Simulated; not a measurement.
`C#C[SiH](F)F` + `C=N` → `C=N[SiH](F)F` + `C#C` at 500 K and 1 bar (ligand exchange at the Si–C bond).

Computed with an electronic-structure code on PBE0-D4/def2-TZVP structures; ΔE is electronic, products minus reactants. CBS: MP2 limit from def2 TZ/QZ plus the TZ coupled-cluster correction, frozen cores. This one scheme is used for every species. Each species was taken in one conformer, which may not be the lowest.

| species | CCSD(T)/CBS energy (Eh) | H − E (kJ/mol) | S (J/(mol·K)) |
| --- | --- | --- | --- |
| `C#C[SiH](F)F` | -566.05448 | 127.8 | 370.0 |
| `C=N` | -94.52360 | 124.2 | 249.5 |
| `C=N[SiH](F)F` | -583.35600 | 159.6 | 376.1 |
| `C#C` | -77.22717 | 90.7 | 225.3 |

H − E and S are ideal-gas, rigid-rotor, harmonic terms from PBE0-D4/def2-TZVP, for one conformer and one mirror image of each species. 1 Eh = 2625.50 kJ/mol, R = 8.31446 J/(mol·K).

Question: By hand: ΔE, ΔH, ΔS and ΔG.

Answer: ΔE = (-583.35600) + (-77.22717) − (-566.05448) − (-94.52360) = -0.00509 Eh = -13.4 kJ/mol. Δ(H − E) = 159.6 + 90.7 − 127.8 − 124.2 = -1.7, so ΔH = -15.1 kJ/mol. ΔS = 376.1 + 225.3 − 370.0 − 249.5 = -18.1 J/(mol·K). ΔG = -15.1 − 500 × (-18.1)/1000 = -6.0 kJ/mol.

Question: By hand: the equilibrium constant, and the temperature at which ΔG would vanish if ΔH and ΔS stayed fixed.

Answer: log₁₀ K = −ΔG/(RT ln 10) = 0.6. ΔG = 0 at ΔH/ΔS = 834 K, though so small a ΔS makes that figure unsure.

TΔS isn't small against ΔH here. A doubt of 5 kJ/mol in ΔE shifts log₁₀ K by 0.5 here. Other conformers and mirror images would add mixing entropy, several J/(mol·K) or more a flexible species. These are equilibria of isolated gas molecules and say nothing of rates. Largest T1 diagnostic: 0.013 (customary marks: 0.02 for closed shells, 0.045 for open ones).

Wall-clock times of runs on species here (4 to 8 atoms): PBE0-D4/def2-TZVP relaxation (4 runs), 2.4 to 40 s each; PBE0-D4/def2-TZVP vibrational analysis (4 runs), 6 s to 2.3 min each. They ran on 2 threads of Arm Neoverse V1 (where recorded). Some hosts were shared with other jobs. The program was a development build.
